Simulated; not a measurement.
Gas-phase electronic energies from the program, PBE0-D4/def2-TZVP geometries. CCSD(T)/CBS adds triple-zeta CCSD(T) − MP2 to the extrapolated MP2 energy (def2 sets, frozen cores). Functionals use def2-TZVPP. B3LYP here is the variant with VWN-RPA as its local correlation; programs differ in this. For Ge outer-core shells are correlated without core-valence functions, which leaves a few kJ/mol of doubt a bond. Scalar relativity is left out up to krypton. One conformer a species, not always the lowest.

Consider the ligand exchange at a B–C bond: `B[CH](O)[GeH3]` + `NC(=O)S` → `BNC(=O)S` + `O[CH2][GeH3]`.

Problem. Is it downhill or uphill in electronic energy at CCSD(T)/CBS, and by how much? (An estimate is asked.)

Solution. The calculation gave: Downhill: ΔE = -103.5 kJ/mol.

Problem. What do these levels give: LDA (SPW92), B3LYP-D4, CAM-B3LYP-D4, BHLYP, CCSD/def2-SVP, CCSD(T)/def2-TZVPP? (Estimate.)

Solution. Computed: LDA (SPW92) -74.9, B3LYP-D4 -101.0, CAM-B3LYP-D4 -108.0, BHLYP -114.2, CCSD/def2-SVP -128.9, CCSD(T)/def2-TZVPP -105.9 kJ/mol.

Largest T1 diagnostic among the species: 0.016.

From BLYP to BHLYP (50 % exact exchange), in def2-TZVPP and without D4, ΔE moves by −15.6 kJ/mol. Leaving LDA and LC-ωPBE aside and taking each functional with its dispersion term where it has one, the values, not all of them listed here, spread over 30.0 kJ/mol, from BHLYP-D4 to PBE-D4. LDA lies +8.3 kJ/mol from PBE without D4.

Wall times of runs on species here (7 to 11 atoms): PBE-D4/def2-TZVPP single point (4 runs), 1.2 to 1.9 s each; BHLYP-D4/def2-TZVPP single point (4 runs), 1.4 to 3.3 s each; CCSD(T)/def2-SVP single point (4 runs), 1.6 to 7.5 s each; PBE0-D4/def2-TZVP vibrational analysis (4 runs), 52 s to 2.5 min each. They ran on 2 to 4 threads of various AMD EPYC, Arm Neoverse and Intel Xeon processors (where recorded). Some hosts were shared, and the program was a development build.
